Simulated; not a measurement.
Ra62+, configuration [Ar] 3d8 (the NIST ground configuration).

Method: scalar-relativistic Kohn-Sham, PBEsol, spin-polarised, spherical densities, finite nucleus; open shells are filled with parallel spins first (spin-orbit coupling, left out, can overturn this in heavy ions); Fermi nuclear charge, rms radius 5.7211 fm; computed with a radial shooting solver on a logarithmic mesh with Libxc functionals.

Energy parts (hartree):
part                       energy
total                 -21402.4332
kinetic                25179.1027
electron-nucleus      -49372.3359
Hartree                 3066.0219
exchange-correlation    -275.2219

Orbitals (lengths in bohr, moments of r in powers of bohr; r(max) is where P^2 peaks; r(90%) holds 90 % of the orbital's charge):
orbital  occ.  eigenvalue (hartree)  <1/r>    r(max)  r(90%)
1s up       1             -3976.130  113.5  0.008787  0.0269
1s down     1             -3976.122  113.5  0.008787  0.0269
2s up       1             -850.8231  26.80   0.05159  0.0951
2s down     1             -850.4414  26.81   0.05158  0.0951
2p up       3             -740.9225  22.90   0.04354  0.0917
2p down     3             -740.5996  22.91   0.04353  0.0917
3s up       1             -311.3564  10.22    0.1436   0.224
3s down     1             -310.9058  10.21    0.1436   0.224
3p up       3             -279.9900  9.124    0.1444   0.231
3p down     3             -279.5484  9.114    0.1445   0.231
3d up       5             -253.1465  8.509    0.1168   0.214
3d down     3             -252.5977  8.503    0.1168   0.214

The highest occupied level is 3d down at -6873.5 eV. Spin moment in Bohr magnetons: 2. For comparison, the ionisation energy in NIST's Atomic Spectra Database is 6881 eV (theoretical). In exact Kohn-Sham theory the highest level is minus the ionisation energy, but local and semilocal functionals leave it too shallow, through self-interaction and a potential that decays too fast; potentials with the right tail come closer.

The run behind this took 0.16 s of wall time on one thread (processor not recorded).
